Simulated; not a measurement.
Results of a calculation; reference values are marked as such.
Species: Co II. Configuration: [Ne] 3s1.5 3p6 3d8 4f0.5 (fractional occupations, a model configuration).

Code: a radial shooting solver on a logarithmic mesh with Libxc functionals. Model: non-relativistic Kohn-Sham, Wu-Cohen GGA, spin-unpolarised, spherical densities, point nucleus.

Energy parts (hartree):
part                       energy
total                 -1379.84728
kinetic                1378.80491
electron-nucleus      -3280.25012
Hartree                 579.78131
exchange-correlation    -58.18338

Orbitals (lengths in bohr, moments of r in powers of bohr; <r^-3> diverges for s and p1/2; r(max) is where P^2 peaks; r(90%) holds 90 % of the orbital's charge):
| orbital | occ. | eigenvalue (hartree) | r(max) | r(90%) | <r^-3> |
|---|---|---|---|---|---|
| 1s | 2 | -276.5552 | 0.03751 | 0.101 | - |
| 2s | 2 | -32.78011 | 0.2161 | 0.400 | - |
| 2p | 6 | -28.52721 | 0.1731 | 0.370 | 528.5 |
| 3s | 1.5 | -4.02085 | 0.6771 | 1.18 | - |
| 3p | 6 | -2.75027 | 0.6823 | 1.27 | 65.69 |
| 3d | 8 | -0.67724 | 0.6693 | 1.85 | 5.869 |
| 4f | 0.5 | -0.07353 | 10.40 | 15.1 | 0.001659 |

The highest occupied level is 4f at -2.001 eV. The density falls to 0.001 e/bohr^3 at r = 3.19 bohr. Virial ratio -V/T = 2.00076.

Run on one thread of a shared host, so times are rough (Arm Neoverse V2): 0.12 s of CPU time, 0.12 s wall, 29 iterations on 2546 mesh points.
